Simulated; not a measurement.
The numbers are results of CAM-B3LYP-D3(BJ)/def2-SVP // PBE-D3(BJ)/def2-SVP, not measurements. All species are isolated molecules in the gas phase. One relaxed conformer stands for a flexible species; it need not be the lowest.  In the def2 sets, heavy atoms carry core potentials.

Reference species: football cage [(HSn)11(methylSn)O14(OH)6]2+, five-coordinate site (charge +2, multiplicity 1).

```json
{
 "LUMO": "-6.42 eV",
 "HOMO–LUMO gap": "8.27 eV",
 "HOMO": "-14.69 eV"
}
```

Changed species: football cage [(HSn)11(n-butylSn)O14(OH)6]2+, five-coordinate site (Y = n-butyl; the reference has Y = methyl).

Task: Give the shifts of the LUMO, HOMO–LUMO gap and HOMO.

Result: the LUMO rises by 0.07 eV, to -6.35 eV; the HOMO–LUMO gap falls by 0.51 eV, to 7.76 eV; the HOMO rises by 0.58 eV, to -14.11 eV.
